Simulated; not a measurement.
Q: Isoelectronic series with 32 electrons, each ion in its NIST ground configuration. All-electron calculation, Dirac Kohn-Sham, BLYP, spin-unpolarised, spherical densities, finite nucleus; open shells fill j = l - 1/2 first; Fermi nuclear charge, rms radius of each element as measured or else 0.836 A^(1/3) + 0.57 fm. Program: a radial shooting solver on a logarithmic mesh with Libxc functionals. Total energies (hartree) and orbital eigenvalues (hartree) (* marks an orbital that is empty in some or all of the ions):

| ion | configuration | E (hartree) | 4p3/2* | 4p1/2 | 4s1/2 | 3d5/2 | 3d3/2 |
|---|---|---|---|---|---|---|---|
| Ge | [Ar] 3d10 4s2 4p2 | -2099.33126 | -0.13434 | -0.14122 | -0.42492 | -1.05781 | -1.07933 |
| Zr8+ | [Ar] 3d10 4s2 4p2 | -3581.05276 | -5.19050 | -5.28192 | -6.14785 | -11.06716 | -11.16060 |
| Cd16+ | [Ar] 3d10 4s2 4p2 | -5499.68715 | -14.68646 | -15.00594 | -16.44814 | -28.71915 | -28.98576 |
| Ba24+ | [Ar] 3d10 4s2 4p2 | -7872.6024 | -28.35811 | -29.15619 | -31.19753 | -53.58416 | -54.19231 |
| Gd32+ | [Ar] 3d10 4s2 4p2 | -10724.4665 | -46.19475 | -47.87252 | -50.54743 | -85.57567 | -86.77920 |
| Hf40+ | [Ar] 3d10 4s2 4p2 | -14088.4050 | -68.23671 | -71.40396 | -74.75735 | -124.6666 | -126.8245 |
| Hg48+ | [Ar] 3d10 4s2 4p2 | -18008.7247 | -94.54970 | -100.1067 | -104.1944 | -170.8508 | -174.4480 |
| Cm64+ | [Ar] 3d10 4s2 4p2 | -27781.0517 | -160.3417 | -175.2043 | -180.9532 | -284.5088 | -293.0610 |
| Rf72+ | [Ar] 3d10 4s2 4p2 | -33835.2066 | -200.0343 | -223.3013 | -229.9459 | -351.9847 | -364.4261 |

Estimate the row of Ra56+ ([Ar] 3d10 4s2 4p2).

A: E (hartree) -22545.0061; 4p3/2* -125.2181; 4p1/2 -134.4752; 4s1/2 -139.3602; 3d5/2 -224.1305; 3d3/2 -229.8012.

Time and hardware: 10 timed runs behind this took 0.08 to 0.1 s of wall time each (median 0.08 s), on one thread (processor not recorded).
